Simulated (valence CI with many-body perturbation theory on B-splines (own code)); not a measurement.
Level structure of Pa⁵²⁺

Computed by valence CI with perturbative core correlation (CI+MBPT): three valence electrons over a frozen Dirac-Fock core [Kr], radial functions for each j: 9 s, 9 p, 10 d, 8 f, 5 g, 3 h, 1 i, with the one-electron correlation potential Σ1, the two-electron term Σ2, the three-electron term Σ3, Breit, model QED; selected CI, second order for the rest (own B-spline code, finite nucleus).

No measured spectrum was set against this ion. As an estimate, large intervals hold to a few tenths of a per cent, small ones and those within an open d or f shell to about a per cent. The list stops below the first excitations out of the core. Only levels of the ground parity were solved; by the run's estimate the other parity begins above the list, which can be wrong where configurations are misplaced.

Levels 1 to 19 of 19, with energies above the lowest level, (4d3/2^3) J=3/2. "Leading %" is the weight of the configuration and term that name the level; weights of strongly mixed levels are sums over their largest components and can fall short. In the jj column 3d3/2^4 stands for four electrons in 3d with j = 3/2. Lifetimes count E1, E2, E3, M1 and M2 decay at the calculated energies, and are blank where another channel may lead or the interval is too uncertain; long ones can be off by a factor of two.

| No. | Configuration | Term | J | E (eV) | Leading % | g | Lifetime | Second component | Leading jj |
| --- | --- | --- | --- | --- | --- | --- | --- | --- | --- |
| 1 | 4d³ | ²D | 3/2 | 0.00 | 42 | 0.746 |  | 41 % 4d³ ⁴F | 4d3/2^3 (99 %) |
| 2 | 4d³ | ⁴F | 5/2 | 51.05 | 80 | 1.059 | 645 ns | 18 % 4d³ ²D | 4d3/2^2 4d5/2 (100 %) |
| 3 | 4d³ | ⁴P | 3/2 | 53.93 | 38 | 1.160 | 826 ns | 34 % 4d³ ⁴F | 4d3/2^2 4d5/2 (99 %) |
| 4 | 4d³ | ²H | 9/2 | 56.58 | 49 | 1.028 |  | 41 % 4d³ ²G | 4d3/2^2 4d5/2 (100 %) |
| 5 | 4d³ | ²G | 7/2 | 56.69 | 50 | 1.033 | 456 μs | 27 % 4d³ ⁴F | 4d3/2^2 4d5/2 (99 %) |
| 6 | 4d³ | ⁴P | 1/2 | 56.86 | 56 | 1.789 | 2.21 μs | 44 % 4d³ ²P | 4d3/2^2 4d5/2 (100 %) |
| 7 | 4d³ | ²D | 5/2 | 69.19 | 49 | 1.213 | 8.42 μs | 26 % 4d³ ⁴P | 4d3/2^2 4d5/2 (98 %) |
| 8 | 4d³ | ⁴F | 7/2 | 106.70 | 71 | 1.135 | 374 ns | 27 % 4d³ ²G | 4d3/2 4d5/2^2 (99 %) |
| 9 | 4d³ | ⁴F | 9/2 | 109.50 | 49 | 1.131 | 635 ns | 40 % 4d³ ²H | 4d3/2 4d5/2^2 (99 %) |
| 10 | 4d³ | ⁴P | 3/2 | 111.66 | 40 | 1.101 | 337 ns | 37 % 4d³ ²D | 4d3/2 4d5/2^2 (100 %) |
| 11 | 4d³ | ²P | 1/2 | 113.28 | 56 | 1.534 | 502 ns | 44 % 4d³ ⁴P | 4d3/2 4d5/2^2 (100 %) |
| 12 | 4d³ | ⁴P | 5/2 | 113.50 | 46 | 1.325 | 594 ns | 32 % 4d³ ²D | 4d3/2 4d5/2^2 (98 %) |
| 13 | 4d³ | ²H | 11/2 | 114.47 | 100 | 1.084 | 1.65 μs |  | 4d3/2 4d5/2^2 (100 %) |
| 14 | 4d³ | ²F | 5/2 | 118.77 | 44 | 1.079 | 1.02 μs | 43 % 4d³ ²D | 4d3/2 4d5/2^2 (99 %) |
| 15 | 4d³ | ²F | 7/2 | 118.77 | 75 | 1.080 | 1.29 μs | 23 % 4d³ ²G | 4d3/2 4d5/2^2 (99 %) |
| 16 | 4d³ | ²D | 3/2 | 129.37 | 83 | 0.858 | 730 ns | 12 % 4d³ ²P | 4d3/2 4d5/2^2 (98 %) |
| 17 | 4d³ | ²G | 9/2 | 165.11 | 48 | 1.173 | 328 ns | 41 % 4d³ ⁴F | 4d5/2^3 (99 %) |
| 18 | 4d³ | ²P | 3/2 | 171.78 | 45 | 1.163 | 316 ns | 38 % 4d³ ²D | 4d5/2^3 (99 %) |
| 19 | 4d³ | ²D | 5/2 | 177.06 | 58 | 1.174 | 278 ns | 21 % 4d³ ²F | 4d5/2^3 (98 %) |

The ionisation energy to 4d² ³F2 of the next ion comes out as 3042.2 eV (NIST: 3040 ± 4 eV (theoretical)). All 19 levels together are meant to be complete up to 179.16 eV.

Time and hardware: the calculation behind this took 51 s of wall time on one thread of Arm Neoverse V2. The host was shared, so the time is rough.
